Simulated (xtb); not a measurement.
xtb input (GFN2-xTB):

```bash
xtb mol.xyz --gfn 2 --ohess tight --chrg 0 --uhf 1
```
mol.xyz:
```
20

C      0.27091186     1.80435018     0.29825624
C     -0.95669916     1.07347986     0.83561033
C     -1.57935880     0.06402628    -0.17939793
C     -0.97566403    -1.33907621    -0.17936195
C      0.57201738    -1.41434601     0.02352988
C      1.38730065    -0.31585027    -0.68945659
C      1.47051570     0.98150471     0.19252143
H     -0.00507041     2.27755313    -0.70403472
H     -0.71553948     0.57501176     1.79265756
H     -1.72875398     1.83182262     1.08858899
H     -2.63363550    -0.01751827     0.08078855
H     -1.51826798     0.48417943    -1.20332342
H     -1.44086818    -1.88080028     0.58278375
H     -1.19472648    -1.75727418    -1.12007121
H      0.76134422    -1.42312344     1.07664122
H      0.88064785    -2.36769023    -0.36634484
H      0.92714141    -0.03165203    -1.66105364
H      2.33584093    -0.73608204    -0.86367742
H      1.90186802     0.65758699     1.14541247
H      2.29140967     1.56101474    -0.25237798
```

Output:

```
           -------------------------------------------------
          |                Calculation Setup                |
           -------------------------------------------------

           -------------------------------------------------
          |                 G F N 2 - x T B                 |
           -------------------------------------------------

        Reference                      10.1021/acs.jctc.8b01176
      * Hamiltonian:
        H0-scaling (s, p, d)           1.850000    2.230000    2.230000
        zeta-weighting                 0.500000
      * Dispersion:
        s8                             2.700000
        a1                             0.520000
        a2                             5.000000
        s9                             5.000000
      * Repulsion:
        kExp                           1.500000    1.000000
        rExp                           1.000000
      * Coulomb:
        alpha                          2.000000
        third order                    shell-resolved
        anisotropic                    true
        a3                             3.000000
        a5                             4.000000
        cn-shift                       1.200000
        cn-exp                         4.000000
        max-rad                        5.000000

          ...................................................
          :                      SETUP                      :
          :.................................................:
          :  # basis functions                  41          :
          :  # atomic orbitals                  41          :
          :  # shells                           27          :
          :  # electrons                        41          :
          :  max. iterations                   250          :
          :  Hamiltonian                  GFN2-xTB          :
          :  restarted?                      false          :
          :  GBSA solvation                  false          :
          :  PC potential                    false          :
          :  electronic temp.          300.0000000     K    :
          :  accuracy                    1.0000000          :
          :  -> integral cutoff          0.2500000E+02      :
          :  -> integral neglect         0.1000000E-07      :
          :  -> SCF convergence          0.1000000E-05 Eh   :
          :  -> wf. convergence          0.1000000E-03 e    :
          :  Broyden damping             0.4000000          :
          :  net charge                          0          :
          :  unpaired electrons                  1          :
          ...................................................

 iter      E             dE          RMSdq      gap      omega  full diag
   1    -21.8004886 -0.218005E+02  0.260E+00    9.79       0.0  T
   2    -21.8467857 -0.462971E-01  0.144E+00    9.79       1.0  T
   3    -21.8475045 -0.718847E-03  0.702E-01    9.93       1.0  T
   4    -21.8476004 -0.958538E-04  0.118E-01    9.81       1.0  T
   5    -21.8477252 -0.124831E-03  0.551E-02    9.87       1.0  T
   6    -21.8477270 -0.182970E-05  0.716E-03    9.86       3.1  T
[...]
 projected vibrational frequencies (cm⁻¹)
eigval :       -0.00    -0.00    -0.00    -0.00     0.00     0.00
eigval :      109.94   157.88   255.96   290.81   330.01   339.68
eigval :      448.06   512.43   567.09   781.10   799.15   862.16
eigval :      900.54   912.98   944.07   958.35  1011.08  1042.25
eigval :     1051.89  1082.78  1147.15  1180.09  1180.87  1185.71
eigval :     1208.75  1233.06  1257.40  1268.56  1293.20  1306.60
eigval :     1326.07  1342.03  1352.73  1363.06  1373.00  1473.64
eigval :     1477.54  1483.42  1491.88  1499.78  1508.36  2882.34
eigval :     2947.78  2954.20  2959.19  2961.50  2964.45  2971.26
eigval :     2974.01  2980.37  2981.64  2984.32  2995.26  3092.57
 reduced masses (amu)
   1: 10.28   2:  9.58   3:  9.99   4:  9.58   5: 10.24   6:  9.48   7:  6.48   8:  6.27
   9:  5.76  10:  6.40  11:  9.40  12:  7.99  13:  5.51  14:  6.94  15:  8.24  16:  3.40
  17:  7.95  18:  5.74  19:  7.61  20:  7.58  21:  6.76  22:  6.42  23:  8.15  24:  4.64
  25:  5.31  26:  8.10  27:  5.78  28:  6.12  29:  5.47  30:  5.39  31:  1.97  32:  2.40
  33:  2.94  34:  2.35  35:  3.25  36:  4.01  37:  4.02  38:  4.07  39:  5.67  40:  4.55
  41:  5.11  42:  2.24  43:  2.09  44:  2.06  45:  1.81  46:  1.89  47:  1.95  48:  1.73
  49:  1.93  50:  1.86  51:  1.88  52:  1.78  53:  1.89  54:  1.60  55:  1.65  56:  1.70
  57:  1.52  58:  1.58  59:  1.68  60:  1.82
 IR intensities (km·mol⁻¹)
   1:  0.01   2:  0.05   3:  0.04   4:  0.03   5:  0.00   6:  0.01   7:  0.14   8:  1.05
   9:  2.20  10:  3.29  11:  0.08  12:  3.21  13:  9.19  14:  0.34  15: 11.01  16:  8.02
  17:  0.48  18:  1.25  19:  2.15  20:  0.88  21:  2.79  22:  7.13  23:  0.47  24:  2.49
  25:  1.34  26:  0.13  27:  0.87  28:  1.13  29:  0.57  30:  2.91  31:  1.13  32:  0.44
  33:  0.31  34:  0.32  35:  0.36  36:  1.79  37:  4.98  38:  3.44  39: 10.93  40:  4.34
  41:  0.18  42:  0.05  43:  0.79  44:  0.31  45:  0.09  46:  0.75  47:  0.07  48: 37.27
Molecule has no symmetry elements
It seems to be the C1 point group
  49:  5.61  50: 20.78  51: 31.86  52:  1.25  53: 29.75  54:105.33  55: 63.10  56: 71.94
  57: 25.10  58: 85.30  59:112.27  60: 63.42
 Raman intensities (Ä⁴*amu⁻¹)
   1:  0.00   2:  0.00   3:  0.00   4:  0.00   5:  0.00   6:  0.00   7:  0.00   8:  0.00
   9:  0.00  10:  0.00  11:  0.00  12:  0.00  13:  0.00  14:  0.00  15:  0.00  16:  0.00
  17:  0.00  18:  0.00  19:  0.00  20:  0.00  21:  0.00  22:  0.00  23:  0.00  24:  0.00
  25:  0.00  26:  0.00  27:  0.00  28:  0.00  29:  0.00  30:  0.00  31:  0.00  32:  0.00
  33:  0.00  34:  0.00  35:  0.00  36:  0.00  37:  0.00  38:  0.00  39:  0.00  40:  0.00
  41:  0.00  42:  0.00  43:  0.00  44:  0.00  45:  0.00  46:  0.00  47:  0.00  48:  0.00
  49:  0.00  50:  0.00  51:  0.00  52:  0.00  53:  0.00  54:  0.00  55:  0.00  56:  0.00
  57:  0.00  58:  0.00  59:  0.00  60:  0.00
 output can be read by thermo (or use thermo option).
 writing <g98.out> molden fake output.
 recommended (thermochemical) frequency scaling factor: 1.0
           -------------------------------------------------
          |             Thermodynamic Functions             |
           -------------------------------------------------

c1  symmetry found (for desy threshold:  0.10E+00) used in thermo

          ...................................................
          :                      SETUP                      :
          :.................................................:
          :  # frequencies                          54      :
          :  # imaginary freq.                       0      :
          :  linear?                             false      :
          :  only rotor calc.                    false      :
          :  symmetry                               c1      :
          :  rotational number                       1      :
          :  scaling factor                  1.0000000      :
          :  rotor cutoff                   50.0000000 cm⁻¹ :
          :  imag. cutoff                  -20.0000000 cm⁻¹ :
          :.................................................:

    mode    ω/cm⁻¹     T·S(HO)/kcal·mol⁻¹    T·S(FR)/kcal·mol⁻¹   T·S(vib)
   ------------------------------------------------------------------------
       1    109.94    -0.97494 ( 95.90%)    -0.82291 (  4.10%)    -0.96870
       2    157.88    -0.76776 ( 99.00%)    -0.71578 (  1.00%)    -0.76724
       3    255.96    -0.50362 ( 99.85%)    -0.57269 (  0.15%)    -0.50372
       4    290.81    -0.43805 ( 99.91%)    -0.53488 (  0.09%)    -0.43813
   ------------------------------------------------------------------------

   temp. (K)  partition function   enthalpy   heat capacity  entropy
                                   cal/mol     cal/K/mol   cal/K/mol   J/K/mol
 298.15  VIB   20.8                 2789.175     22.187     15.364
         ROT  0.208E+06              888.752      2.981     27.312
         INT  0.432E+07             3677.927     25.168     42.676
         TR   0.927E+27             1481.254      4.968     39.615
         TOT                        5159.1810    30.1365    82.2902   344.3023

       T/K    H(0)-H(T)+PV         H(T)/Eh          T*S/Eh         G(T)/Eh
   ------------------------------------------------------------------------
    298.15    0.822168E-02    0.190384E+00    0.390987E-01    0.151285E+00
   ------------------------------------------------------------------------

         :::::::::::::::::::::::::::::::::::::::::::::::::::::
         ::                  THERMODYNAMIC                  ::
         :::::::::::::::::::::::::::::::::::::::::::::::::::::
         :: total free energy         -21.397843940337 Eh   ::
         ::.................................................::
         :: total energy              -21.549129154624 Eh   ::
         :: zero point energy           0.182162278386 Eh   ::
         :: G(RRHO) w/o ZPVE           -0.030877064099 Eh   ::
         :: G(RRHO) contrib.            0.151285214287 Eh   ::
         :::::::::::::::::::::::::::::::::::::::::::::::::::::

optimized geometry written to: xtbopt.xyz

           -------------------------------------------------
Note: The following floating-point exceptions are signalling: IEEE_UNDERFLOW_FLAG IEEE_DENORMAL
normal termination of xtb
          | TOTAL ENERGY              -21.549129154624 Eh   |
          | TOTAL ENTHALPY            -21.358745197911 Eh   |
          | TOTAL FREE ENERGY         -21.397843940337 Eh   |
          | GRADIENT NORM               0.000280263475 Eh/α |
          | HOMO-LUMO GAP              10.093365776205 eV   |
           -------------------------------------------------

------------------------------------------------------------------------
------------------------------------------------------------------------
 total:
 SCF:
 ANC optimizer:
 analytical hessian:
```
